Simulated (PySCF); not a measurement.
C8H9 (doublet state).
Z-matrix (Å and degrees, GFN2-xTB geometry), rows numbered from 1:
```
C 
C   1  1.3208
C   2  1.4952  1  124.31
C   3  1.5211  2  109.07  1   107.88
C   4  1.2975  3  124.65  2   111.97
C   5  1.3153  4  164.94  3     2.48
C   6  1.2289  5  173.91  4   179.25
C   7  1.4389  6  176.51  5   178.62
H   1  1.0783  2  121.74  3     2.08
H   1  1.0768  2  122.09  3  -178.49
H   2  1.0824  1  120.50  3   177.45
H   3  1.0927  2  110.19  1   -11.49
H   3  1.0916  2  110.26  1  -132.17
H   4  1.0847  3  114.15  2   -66.26
H   8  1.0920  7  110.32  3   -55.71
H   8  1.0932  7  110.52 15  -119.96
H   8  1.0917  7  110.27 15   120.15
```

The hyperfine couplings belong to this conformer and change with its torsions.

Identity: `C=CC/C=[C]\C#CC` [radical].

Method: PySCF 2.14.0, UKS B3LYP, pcH-1 on C H, non-relativistic, mean-field spin-orbit, GIAO. Geometry: GFN2-xTB, one conformer, isolated molecule. Couplings are sensitive to structure, and on GFN2-xTB geometries they can be far from those on DFT ones. No stability test was run, so a lower SCF solution isn't excluded. ⟨S²⟩ is 0.775 where a pure state has 0.75.

(1) Match the computed a_iso(13C) values +93.3, +65.7, -65.5, +51.6, -40.7, -21.8, -6.5, +2.5 MHz with the sites C1; C2; C3; C4; C5; C6; C7; C8.

Results:

(1) 
```
site  a_iso (MHz)  ρ(0) (bohr⁻³)                 position  distance from C5 (Å)  spin population  largest |T| (MHz)
  C1         +2.5        +0.0023          4 bonds from C5                  4.57            +0.01                1.1
  C2         -6.5        -0.0058          3 bonds from C5                  3.44            -0.01                0.7
  C3        +65.7        +0.0585          2 bonds from C5                  2.50            +0.06               11.6
  C4        -40.7        -0.0362           1 bond from C5                  1.30            -0.15               16.1
  C5        +93.3        +0.0830  largest spin population                  0.00            +0.72              109.6
  C6        -65.5        -0.0583           1 bond from C7                  1.32            -0.25               24.2
  C7        +51.6        +0.0459         a main spin site                  2.54            +0.57               81.7
  C8        -21.8        -0.0194           1 bond from C7                  3.98            -0.05                1.2
```

ρ(0) is the spin density at the nucleus and T the dipolar tensor; entries for several nuclei are means. The Mulliken spin populations are largest on C5 (+0.72), C7 (+0.57), C6 (-0.25) and C4 (-0.15). The positive populations add up to 1.47 and the negative ones to -0.47, together 2S = 1. Main spin sites, with 60 % or more of the largest population: C5, C7; positions count bonds from the nearest.

The spin density at the nucleus, in bohr⁻³, is negative for C6 (-0.0583), C4 (-0.0362) and C8 (-0.0194), for instance. A restricted open-shell determinant has no negative spin density anywhere; here it arises because α and β orbitals differ (spin polarisation).

Nuclei that the bonding pattern makes equivalent are averaged, as if the motion that swaps them (rotation, inversion, ring flip) were fast. The three 1H nuclei of mean +49.1 MHz run from 26.7 to 85.9 MHz in the frozen geometry.

The PySCF run behind this (17 atoms in its input) took 2.8 min (wall time) on one thread of AMD EPYC, with a peak memory of 1.1 GiB. The host was shared with other jobs, which can slow a run.
